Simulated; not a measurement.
GeH3(NHEt) (C2H9GeN). Total charge 0; singlet. Geometry r2SCAN-D4/def2-SVP; atoms count from 1.

| atom | x (Å) | y (Å) | z (Å) |
| --- | --- | --- | --- |
| Ge1 | -0.1853 | 0.9222 | 1.9580 |
| H2 | -0.7414 | 0.2053 | 3.1957 |
| H3 | 1.2979 | 1.2793 | 2.1382 |
| H4 | -0.9796 | 2.2322 | 1.7218 |
| N5 | -0.2830 | -0.2762 | 0.5660 |
| C6 | 0.1428 | 0.1311 | -0.7657 |
| C7 | 0.3087 | -1.0718 | -1.6837 |
| H8 | -1.1659 | -0.7858 | 0.5361 |
| H9 | -0.5456 | 0.8641 | -1.2443 |
| H10 | 1.1134 | 0.6520 | -0.6681 |
| H11 | 1.0273 | -1.7874 | -1.2550 |
| H12 | 0.6625 | -0.7666 | -2.6811 |
| H13 | -0.6518 | -1.5984 | -1.8181 |

(1) Estimate the Mulliken populations from the PBE0/def2-TZVP orbitals of the program.

(2) And the Mayer bond orders between heavy atoms (over 0.3)?

Answers

(1) 
```
atom  charge (e)
 Ge1        0.17
  H2        0.00
  H3        0.00
  H4       -0.02
  N5       -0.45
  C6       -0.09
  C7       -0.36
  H8        0.21
  H9        0.09
 H10        0.10
 H11        0.12
 H12        0.12
 H13        0.11
```
Mulliken values depend strongly on the basis.

(2) Ge1–N5 1.04 (1.84 Å); N5–C6 1.00 (1.46 Å); C6–C7 1.01 (1.52 Å).
